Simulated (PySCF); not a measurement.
Give a HF/def2-SV(P) geometry of `C#C/C(=C\CF)OC`.

```xyz
15
C6H7FO angstrom
C     -1.184    2.527    0.945
C     -0.569    1.562    0.614
C      0.192    0.395    0.209
C     -0.358   -0.652   -0.404
C     -1.804   -0.787   -0.759
F     -2.288   -1.968   -0.275
O      1.486    0.536    0.518
C      2.393   -0.486    0.238
H     -1.731    3.389    1.249
H      0.261   -1.493   -0.687
H     -1.936   -0.809   -1.842
H     -2.404    0.021   -0.348
H      3.361   -0.142    0.594
H      2.453   -0.680   -0.836
H      2.123   -1.408    0.758
```

Any rigid rotation of these coordinates is as good. Atoms count from 1 in this order. The 4 C–C bonds span 1.191 Å (C1≡C2, drawn triple) to 1.496 Å (C4–C5, drawn single), a spread of 0.305 Å. Of the pairs four or more bonds apart, C8···H10 is among the closest relative to their van der Waals radii: 2.53 Å, 87 % of the sum of Bondi's values. The C–O distances run from 1.338 Å (C3–O7, drawn single) to 1.395 Å (O7–C8, drawn single), a spread of 0.057 Å.

Bonds between heavy atoms (Å): C1≡C2 1.191, C2–C3 1.451, C3=C4 1.332, C4–C5 1.496, C5–F6 1.365, C3–O7 1.338, O7–C8 1.395.

Computed with PySCF 2.14.0, HF/def2-SV(P) geometry optimisation, gas phase.

Point group: C1 (no symmetry element, even within 0.4 Å). No frequency check. The numbers are those of one conformer (C3–C4–C5–F6 -128°, C2–C3–O7–C8 179°).

The HF/def2-SV(P) geometry optimisation behind this (15 atoms in its input) took 23 s on one thread of Arm Neoverse V2, with a peak memory of 0.54 GiB. The host was shared with other jobs.
